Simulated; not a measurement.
`N[C@@H]1N[Si@@H](O)S1`, relaxed with RKS PBE-D4/def2-SVP in the Gaussian-basis code of the program from a rough embedded geometry. The force threshold is 0.03 eV/Å; the program also tests the step.

Total charge 0; spin multiplicity 1.

Start:

```xyz
12

N     1.836    0.978   -0.485
C     0.639    0.589    0.127
N     0.464   -0.873   -0.048
Si   -1.242   -0.859   -0.126
O    -1.872   -0.743    1.306
S    -0.747    0.985   -0.975
H     2.008    0.356   -1.300
H     1.852    1.884   -0.816
H     0.576    1.011    1.162
H     0.738   -1.338    0.814
H    -1.703   -1.939   -1.074
H    -2.550   -0.051    1.416
```

By how much does the energy fall, and how many steps does the optimiser take? (An estimate is asked.)

Computed: 148.53 kJ/mol, in 13 steps, 1 of them rejected.

Which bonds change most? (An estimate is asked.)

The program gave: C2–S6 from 1.814 to 1.982 Å; Si4–O5 from 1.568 to 1.675 Å; N1–H8 from 0.964 to 1.026 Å; Si4–S6 from 2.090 to 2.148 Å.

Give the relaxed structure. (An estimate is asked.)

The program gave:
```xyz
12

N     1.914    0.761   -0.628
C     0.720    0.706    0.120
N     0.336   -0.639    0.470
Si   -1.284   -0.794   -0.152
O    -2.519   -1.085    0.940
S    -0.962    1.232   -0.788
H     1.845    0.224   -1.502
H     2.221    1.718   -0.832
H     0.795    1.420    0.972
H     1.037   -1.245    0.902
H    -1.532   -1.871   -1.159
H    -2.571   -0.426    1.657
```
